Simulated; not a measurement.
Au(PMe3)H (C3H10AuP), 15 atoms. Hardware: 4 threads of Arm Neoverse V1 on a shared host.

In the def2 sets Au takes a core potential; there is no spin–orbit coupling. Correlated methods freeze 8 core orbitals; core or outer-core shells of Au are correlated, in sets that lack core-valence functions.

Task: How many basis functions does each of these runs have, and roughly what does it cost? CAM-B3LYP-D4/def2-TZVP, charge 0 singlet, energy, from earlier orbitals; PBE-D4/def2-TZVP, charge 0 singlet, energy and forces, from earlier orbitals; PBE0-D4/def2-TZVP, charge 0 singlet, energy, from earlier orbitals; PBE0-D4/def2-SVP, charge 0 singlet, relaxation, 5 steps; MP2/def2-TZVP, charge 0 singlet, energy, from earlier orbitals; PBE-D4/def2-SVP, charge 0 singlet, energy, from earlier orbitals; PBE0-D4/def2-SVP, charge 0 singlet, energy, from earlier orbitals; r2SCAN-D4/def2-TZVP, charge 0 singlet, energy, from earlier orbitals; PBE-D4/def2-SVP, charge 0 singlet, energy with a search over starts; B3LYP-D4/def2-TZVP, charge 0 singlet, energy, from earlier orbitals; PBE-QIDH/def2-TZVP, charge 0 singlet, energy, from earlier orbitals; CCSD(T)/def2-SVP, charge 0 singlet, energy, from earlier orbitals.

Result: Other jobs shared the machine, so times can vary by a factor of up to 3. A dash marks memory too small to be measured apart from the calling script's.

| run | functions | fitting or Cholesky vectors | wall time | peak host memory (GiB) |
| --- | --- | --- | --- | --- |
| PBE-D4/def2-SVP, charge 0 singlet, energy, from earlier orbitals | 142 | 1581 | 1.6 s | – |
| PBE0-D4/def2-SVP, charge 0 singlet, energy, from earlier orbitals | 142 | 1628 | 2.2 s | – |
| PBE-D4/def2-SVP, charge 0 singlet, energy with a search over starts | 142 | 1581 | 2.6 s | – |
| PBE-D4/def2-TZVP, charge 0 singlet, energy and forces, from earlier orbitals | 230 | 1608 | 3.3 s | – |
| MP2/def2-TZVP, charge 0 singlet, energy, from earlier orbitals | 230 | 1678 | 3.5 s | 0.61 |
| B3LYP-D4/def2-TZVP, charge 0 singlet, energy, from earlier orbitals | 230 | 1652 | 3.9 s | 0.69 |
| PBE0-D4/def2-TZVP, charge 0 singlet, energy, from earlier orbitals | 230 | 1673 | 4 s | 0.7 |
| CAM-B3LYP-D4/def2-TZVP, charge 0 singlet, energy, from earlier orbitals | 230 | 1641 | 4.4 s | 0.78 |
| r2SCAN-D4/def2-TZVP, charge 0 singlet, energy, from earlier orbitals | 230 | 1608 | 6 s | – |
| PBE-QIDH/def2-TZVP, charge 0 singlet, energy, from earlier orbitals | 230 | 1678 | 7.5 s | 0.66 |
| PBE0-D4/def2-SVP, charge 0 singlet, relaxation, 5 steps | 142 | 1588 | 13 s | – |
| CCSD(T)/def2-SVP, charge 0 singlet, energy, from earlier orbitals | 142 | 1449 | 39 s | 1.3 |
